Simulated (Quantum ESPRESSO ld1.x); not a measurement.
Results of a calculation; reference values are marked as such.
Species: the mendelevium ion Md3+. Configuration: [Hg] 5f12 6p5 7s1 (not the ground configuration). Level of theory: scalar-relativistic Kohn-Sham, LDA (Slater exchange, Perdew-Zunger correlation), spin-polarised, spherical densities, point nucleus; open shells are filled with parallel spins first (ld1.x of Quantum ESPRESSO 7.5).

Radial electron density D(r) = 4 pi r^2 rho(r):

```
   r/bohr * D(r) (the largest magnitude, 201, reaches the edge; | marks zero)
 0.002731 |                           *
 0.003731 |                                 *
 0.005097 |                                      *
 0.006963 |                                        *
 0.009513 |                                       *
  0.01289 |                                   *
  0.01761 |                                    *
  0.02406 |                                            *
  0.03287 |                                                      *
  0.04491 |                                                    *
  0.06086 |                                            *
  0.08315 |                                                 *
   0.1136 |                                                     *
   0.1552 |                                      *
   0.2103 |                                     *
   0.2873 |                                     *
   0.3925 |                   *
   0.5363 |              *
   0.7326 |           *
   0.9929 |      *
    1.356 |   *
    1.853 |*
    2.532 *
    3.459 *
    4.687 *
    6.404 *
```

D(r) has 5 maxima, at r = 0.00696, 0.0368, 0.105, 0.251, 0.558 bohr, and minima at 0.0148, 0.0649, 0.181, 0.519 bohr, inside which lie 1.81, 10.67, 30.18, 63.87 electrons.

The calculation behind this took 2.2 s of wall time on one thread (processor not recorded).
